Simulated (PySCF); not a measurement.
CH4O, charge +1, doublet, geometry from GFN2-xTB (a state made from the parent by changing its charge; the spin is typed, not shown lowest).

Input for PySCF:
```python
from pyscf import gto, scf, dft

mol = gto.M(
    atom='''
C    -0.082037    0.604932    0.114824
O     0.060677   -0.683665   -0.174940
H    -1.181986    0.862145    0.113912
H     0.624829   -1.229700    0.412463
H     0.439107    0.991989    0.997121
H     0.124851    1.215294   -0.812918
''',
    basis='cc-pvdz',
    charge=1,
    spin=1,
    verbose=4,
)

mf = dft.UKS(mol)
mf.xc = 'hse06'
mf.kernel()
mf.analyze()
```

**Question.** Estimate the HOMO energy that HSE06/cc-pVDZ (PySCF) returns for this input.

**Answer.** -17.12 eV

**Question.** What number of basis functions does HSE06/cc-pVDZ give?

**Answer.** 48

**Question.** What is the computed total energy (HSE06/cc-pVDZ)?

**Answer.** -115.2192 Eh

These values belong to the state on which the SCF converged, which isn't shown to be the lowest.
